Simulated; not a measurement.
Q: These are the eigenvalues of the occupied orbitals of an atom or ion with whole-number occupations (eV). Method: Dirac Kohn-Sham, relativistic LDA (MacDonald-Vosko exchange, VWN5 correlation), spin-unpolarised, spherical densities, finite nucleus; Fermi nuclear charge, rms radius of each element as measured or else 0.836 A^(1/3) + 0.57 fm; computed with a radial shooting solver on a logarithmic mesh with Libxc functionals.

orbital  eigenvalue
1s1/2     -124479.4
2s1/2     -23881.77
2p1/2     -23103.46
2p3/2     -18682.44
3s1/2     -6391.965
3p1/2     -6030.623
3p3/2     -5001.358
3d3/2     -4424.832
3d5/2     -4218.302
4s1/2     -1946.567
4p1/2     -1780.595
4p3/2     -1506.027
4d3/2     -1240.359
4d5/2     -1189.889
4f5/2     -838.8559
4f7/2     -825.1680
5s1/2     -725.5815
5p1/2     -657.4951
5p3/2     -584.0680
5d3/2     -480.2491
5d5/2     -467.9570

Which element is it, and in what charge state? The configuration may be excited. Open shells, if any, fill j = l - 1/2 first.

A: Z = 95, americium, charge +19: Am19+ in [Xe] 4f14 5d8. The list shows which subshells hold electrons but not how many an open one holds; the 1s level, -4574.5 hartree, gives Z - s = 95.7 by -(Z - s)^2/2, which with screening and relativity narrows Z to a few neighbours, and the depths of the outer levels then fix element, charge and occupations together.

The calculation behind this needed 0.16 s on one thread (processor not recorded).
